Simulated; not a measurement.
Start from `N=C[Te][SiH3]` and change one atom or group to get `C[Te]C=N`.

PBE0-D4/def2-TZVP geometries, multiplicity 1. Each molecule was computed in one conformer, which needn't be the lowest.

Elements past krypton have def2 core potentials.

```tsv
property	`N=C[Te][SiH3]`
LUMO energy (ωB97M-V/def2-TZVPP) / eV	0.62
LUMO energy (PBE0/def2-TZVPP) / eV	-1.14
size of the dipole moment (B3LYP/def2-TZVPP) / D	1.53
LUMO energy (B3LYP/def2-TZVPP) / eV	-1.34
HOMO energy (PBE/def2-TZVPP) / eV	-5.66
HOMO–LUMO gap (B3LYP/def2-TZVPP) / eV	5.09
```

**Question.** What does the change do to each property? (Best estimate.)

**Answer.** Computed: 
```json
{"property": "LUMO energy (ωB97M-V/def2-TZVPP) / eV", "`C[Te]C=N`": "1.20", "shift": "0.58"}
{"property": "LUMO energy (PBE0/def2-TZVPP) / eV", "`C[Te]C=N`": "-0.58", "shift": "0.56"}
{"property": "size of the dipole moment (B3LYP/def2-TZVPP) / D", "`C[Te]C=N`": "2.83", "shift": "1.30"}
{"property": "LUMO energy (B3LYP/def2-TZVPP) / eV", "`C[Te]C=N`": "-0.83", "shift": "0.51"}
{"property": "HOMO energy (PBE/def2-TZVPP) / eV", "`C[Te]C=N`": "-5.10", "shift": "0.56"}
{"property": "HOMO–LUMO gap (B3LYP/def2-TZVPP) / eV", "`C[Te]C=N`": "5.05", "shift": "-0.04"}
```

Dipoles are sizes alone; their direction can turn.

B3LYP here is the variant with VWN-RPA as its local correlation; programs differ in this.

Spin–orbit coupling is left out; it splits and shifts lone-pair levels of the heavy atoms by tenths of an eV.

Positive LUMOs are unbound, so they and the gaps depend on the basis.

Wall-clock times of runs on species here (9 atoms): PBE0-D4/def2-TZVPP single point (2 runs), 1.6 to 2 s each; wB97M-V/def2-TZVPP single point (2 runs), 6.5 to 7.5 s each; PBE0-D4/def2-TZVP relaxation (2 runs), 38 to 52 s each. They ran on 4 threads of Arm Neoverse V2. The hosts were shared with other jobs. The program was a development build.
